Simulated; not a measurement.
HCl4Si2, charge +1, singlet, at a GFN2-xTB geometry (a state made from the parent by changing its charge); CAM-B3LYP/6-31G*.

Here is a job for the program.
Input:
```yaml
crystal:
  periodic: [false, false, false]
  atoms:
    - {symbol: Cl, position_ang: [2.91864049, -1.07438102, -0.35666217]}
    - {symbol: Si, position_ang: [1.63398962, 0.38433247, -0.41856512]}
    - {symbol: Si, position_ang: [-0.72661439, 0.20053712, 0.10363308]}
    - {symbol: Cl, position_ang: [-0.83600653, -0.38331981, 2.01377507]}
    - {symbol: Cl, position_ang: [-1.48067734, -1.15103895, -1.16368360]}
    - {symbol: Cl, position_ang: [-1.47930803, 2.02886454, -0.18581842]}
    - {symbol: H, position_ang: [2.21172068, 1.66970491, -0.82033669]}
basis:
  gaussian:
    orbitals: 6-31G*
hamiltonian:
  xc: cam_b3lyp
total_charge: 1
magnetization: {spin_polarized: true}
```

The log (banner, timings and long lists left out):

```
Functional definition: CAM-B3LYP
1019 factors; integrals over basis functions are off by at most 9.9e-4 eV
307 factors; integrals over basis functions are off by at most 1.4e-5 eV
mean field evaluation 1: about -65854.6041 eV, gradient 2.0e1 eV
mean field evaluation 2: about -65855.0765 eV, gradient 1.9e1 eV
mean field evaluation 4: about -65856.9150 eV, gradient 5.6e-1 eV
mean field evaluation 8: about -65857.0081 eV, gradient 3.5e-2 eV
mean field evaluation 16: about -65857.0082 eV, gradient 4.3e-5 eV
mean field -65857.00815575 eV, -2420.2004102404 hartree, gradient 4.3e-5 eV, S^2 0.000000; 0 other end points of the search recorded, 0 dependent functions left out
reference -65857.00829153 eV, -2420.2004152301 hartree; 48, 48 occupied and 68, 68 virtual orbitals, 1019 factors
Total energy: -65857.00829153 eV, -2420.2004152301 hartree
```
